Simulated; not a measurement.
Input (CCSD(T)/def2-SVP):

Input:
```yaml
crystal:
  periodic: [false, false, false]
  atoms:
    - {symbol: Te, position_ang: [-0.01161377, -0.05806005, 0.29664959]}
    - {symbol: F, position_ang: [0.40269439, 1.65596319, -0.79263972]}
    - {symbol: N, position_ang: [-0.25377935, -1.49297415, -1.00422763]}
    - {symbol: H, position_ang: [-1.24387820, -1.43372680, -1.26242809]}
basis:
  gaussian:
    orbitals: def2-SVP
total_charge: -1
magnetization: {spin_polarized: false}
correlation: {method: ccsd_t, electrons: outside_noble_gas}
```

Output:

```
Functional definition: HF
integrals: 0.03 GiB planned
654 factors; integrals over basis functions are off by at most 7.7e-4 eV
mean field: 0.16 GiB planned
mean field evaluation 1: about -11461.8268 eV, gradient 2.3e1 eV
mean field evaluation 2: about -11462.0132 eV, gradient 2.3e1 eV
mean field evaluation 4: about -11463.3151 eV, gradient 4.1e0 eV
mean field evaluation 8: about -11463.3649 eV, gradient 1.9e-1 eV
mean field evaluation 16: about -11462.5584 eV, gradient 1.5e1 eV
mean field evaluation 32: about -11452.8779 eV, gradient 1.5e0 eV
mean field -11463.36544619 eV, -421.2709099992 hartree, gradient 2.9e-6 eV, S^2 0.000000; 0 other end points of the search recorded, 0 dependent functions left out
11 core orbitals not correlated
reference -11463.36544619 eV, -421.2709099992 hartree; 10, 10 occupied and 38, 38 virtual orbitals, 654 factors
second order -12.89713251 eV of doubles, -0.00000000 eV of singles
coupled cluster: 0.10 GiB planned
cycle   1  -12.70500010 eV  change    1.9e-1 eV  update   1.3e-1
cycle   2  -13.12208301 eV  change   -4.2e-1 eV  update   4.8e-2
cycle   3  -13.26436063 eV  change   -1.4e-1 eV  update   2.9e-2
cycle   4  -13.25920113 eV  change    5.2e-3 eV  update   1.1e-2
cycle   5  -13.25639807 eV  change    2.8e-3 eV  update   5.8e-3
cycle   6  -13.25735046 eV  change   -9.5e-4 eV  update   2.0e-3
cycle   7  -13.25684397 eV  change    5.1e-4 eV  update   9.4e-4
cycle   8  -13.25685420 eV  change   -1.0e-5 eV  update   4.5e-4
cycle   9  -13.25701480 eV  change   -1.6e-4 eV  update   2.0e-4
cycle  10  -13.25703725 eV  change   -2.2e-5 eV  update   1.0e-4
cycle  11  -13.25701142 eV  change    2.6e-5 eV  update   6.1e-5
cycle  12  -13.25704606 eV  change   -3.5e-5 eV  update   2.5e-5
cycle  13  -13.25704478 eV  change    1.3e-6 eV  update   1.1e-5
coupled cluster: 0.10 GiB planned
perturbative correction -0.42734778 eV, -0.0157047414 hartree
Total energy: -11477.04983875 eV, -421.7738021502 hartree
```

It need not be the lowest isomer of its formula. Whether it binds its extra electron was not tested at this geometry.
